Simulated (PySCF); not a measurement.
Isomers of [C5H8FN2]+ (charge +1), one GFN2-xTB conformer each. Single-point energies are computed at PBE0/pcSseg-1 (PySCF, gas phase, no added dispersion term), electronic only.

**Question.** Rank them by PBE0/pcSseg-1 energy, lowest first (kJ/mol).
A. `[CH3:1][CH2:2][n:3]1[cH:4][nH+:5][cH:6][c:7]1[F:8]` (charge +1) with C1–C2–N3–C4 -90°
B. `[CH3:1][n+:2]1[cH:3][nH:4][cH:5][c:6]1[CH2:7][F:8]` (charge +1) with C5–C6–C7–F8 124°

**Answer.** B (0.0), A (20.2).

Neighbours under 21 kJ/mol apart (C[n+]1c[nH]cc1CF and CCn1c[nH+]cc1F) can change places with a better method, another conformer or zero-point energy. GFN2-xTB itself gives, in the same order: 0.0, 19.8. Both levels put the same isomer lowest.

**Question.** Which frontier levels and rotational constants go with these structures?

**Answer.** 
| SMILES | HOMO (eV, PBE0/pcSseg-1) | LUMO (eV) | A, B, C (MHz) |
| --- | --- | --- | --- |
| C[n+]1c[nH]cc1CF | -12.49 | -5.38 | 3567, 1835, 1295 |
| CCn1c[nH+]cc1F | -12.39 | -5.52 | 3228, 1934, 1334 |

**Question.** As an exercise, what shares would exp(−E/RT) give at 500 K from these electronic energies alone (no entropy, no degeneracies)?

**Answer.** RT = 4.157 kJ/mol: C[n+]1c[nH]cc1CF 99.2 %, CCn1c[nH+]cc1F 0.8 %.

Cost: of two timed runs behind this (PBE0/pcSseg-1 NMR shielding; inputs of 16 atoms), the shorter took 25 s of wall time and the longer 85 s, on one thread of Arm Neoverse V2 or Intel Xeon at 2.5 GHz. The hosts were shared with other jobs.
